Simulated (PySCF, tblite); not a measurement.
Isomers of C5H11NO2Si, one GFN2-xTB conformer each. Single-point energies are computed at PBE0/pcSseg-1 (PySCF, gas phase, no added dispersion term), electronic only.

```tsv
SMILES	GFN2-xTB relative energy (kcal/mol)
C=C[C@@H]1CCO[Si@@H](N)O1	0.0
C[Si@@H]1NCC[C@H]1C(=O)O	33.0
CO[SiH2]C(=O)NC1CC1	40.8
C/C(=N/[SiH3])[C@@H](C)OC=O	44.0
C[C@@H]1CN[SiH2][C@H]1OC=O	32.9
```

Conformers: `[CH2:1]=[CH:2][C@@H:3]1[CH2:4][CH2:5][O:6][Si@@H:7]([NH2:8])[O:9]1` with C1–C2–C3–C4 -89°, O6–Si7–N8–H 171° and -57°, C2–C3–C4–C5 -63°, C3–C4–C5–O6 -60°, C4–C5–O6–Si7 38°, C5–O6–Si7–N8 -132°; `[CH3:1][Si@@H:2]1[NH:3][CH2:4][CH2:5][C@H:6]1[C:7](=[O:8])[OH:9]` with C5–C6–C7–O8 21°, C6–C7–O9–H -177°, C1–Si2–N3–C4 -131°, Si2–N3–C4–C5 36°, N3–C4–C5–C6 -43°, C4–C5–C6–C7 -84°; `[CH3:1][O:2][SiH2:3][C:4](=[O:5])[NH:6][CH:7]1[CH2:8][CH2:9]1` with C1–O2–Si3–C4 180°, O2–Si3–C4–O5 -179°, Si3–C4–N6–C7 180°, C4–N6–C7–C8 -144°; `[CH3:1]/[C:2](=[N:3]/[SiH3:4])[C@@H:5]([CH3:6])[O:7][CH:8]=[O:9]` with C1–C2–C5–C6 100°, C2–C5–O7–C8 66°, C5–O7–C8–O9 2°; `[CH3:1][C@@H:2]1[CH2:3][NH:4][SiH2:5][C@H:6]1[O:7][CH:8]=[O:9]` with Si5–C6–O7–C8 -31°, C6–O7–C8–O9 2°, C1–C2–C3–N4 -166°, C2–C3–N4–Si5 29°, C3–N4–Si5–C6 -6°, N4–Si5–C6–O7 -141°.

Problem. What does PBE0/pcSseg-1 give for the same structures?

Solution. 
```
                     SMILES  PBE0/pcSseg-1 E (Eh)  PBE0/pcSseg-1 (kcal/mol)  GFN2-xTB (kcal/mol)  point group
  C=C[C@@H]1CCO[Si@@H](N)O1            -691.28135                       0.0                  0.0           C1
   C[Si@@H]1NCC[C@H]1C(=O)O            -691.27674                       2.9                 33.0           C1
 C[C@@H]1CN[SiH2][C@H]1OC=O            -691.23204                      30.9                 32.9           C1
        CO[SiH2]C(=O)NC1CC1            -691.21246                      43.2                 40.8      near Cs
C/C(=N/[SiH3])[C@@H](C)OC=O            -691.20605                      47.3                 44.0           C1
```

Both levels put the same isomer lowest; measured from each level's own lowest isomer, the values differ by up to 30.1 kcal/mol (C[Si@@H]1NCC[C@H]1C(=O)O: 33.0 against 2.9). As drawn, the lowest has an N–H bond, an Si–O bond and a C=C bond outside aromatic rings, which the highest lacks; the highest has a C=O bond, a C=N bond and a C(=O)–O unit, which the lowest lacks.

Problem. Which frontier levels, dipoles and rotational constants go with these structures?

Solution. 
| SMILES | HOMO (eV, PBE0/pcSseg-1) | LUMO (eV) | dipole (D) | A, B, C (MHz) |
| --- | --- | --- | --- | --- |
| C=C[C@@H]1CCO[Si@@H](N)O1 | -7.51 | 0.03 | 0.65 | 2667, 1018, 871.7 |
| C[Si@@H]1NCC[C@H]1C(=O)O | -6.65 | 0.47 | 1.59 | 1893, 1222, 888.1 |
| C[C@@H]1CN[SiH2][C@H]1OC=O | -6.36 | -0.05 | 2.07 | 2069, 1271, 828.5 |
| CO[SiH2]C(=O)NC1CC1 | -6.79 | 0.22 | 4.27 | 2254, 731.6, 583.5 |
| C/C(=N/[SiH3])[C@@H](C)OC=O | -6.84 | -0.60 | 2.78 | 1449, 1212, 1059 |

Problem. What happens when harmonic zero-point energies from GFN2-xTB frequencies are added?

Solution. 
```csv
SMILES,ZPE (kcal/mol),electronic (kcal/mol),with ZPE (kcal/mol)
C=C[C@@H]1CCO[Si@@H](N)O1,99.3,0.0,0.0
C[Si@@H]1NCC[C@H]1C(=O)O,99.2,2.9,2.8
C[C@@H]1CN[SiH2][C@H]1OC=O,98.5,30.9,30.1
CO[SiH2]C(=O)NC1CC1,96.7,43.2,40.6
C/C(=N/[SiH3])[C@@H](C)OC=O,94.2,47.3,42.2
```

The zero-point energies span 5.1 kcal/mol. The order is unchanged.

Wall time of the runs with 20 atoms in the input: PBE0/pcSseg-1 NMR shielding in PySCF (5 runs), 37 to 76 s each. They ran on one thread of Arm Neoverse V2 or Intel Xeon Platinum 8259CL. The hosts were shared with other jobs, which can slow a run.
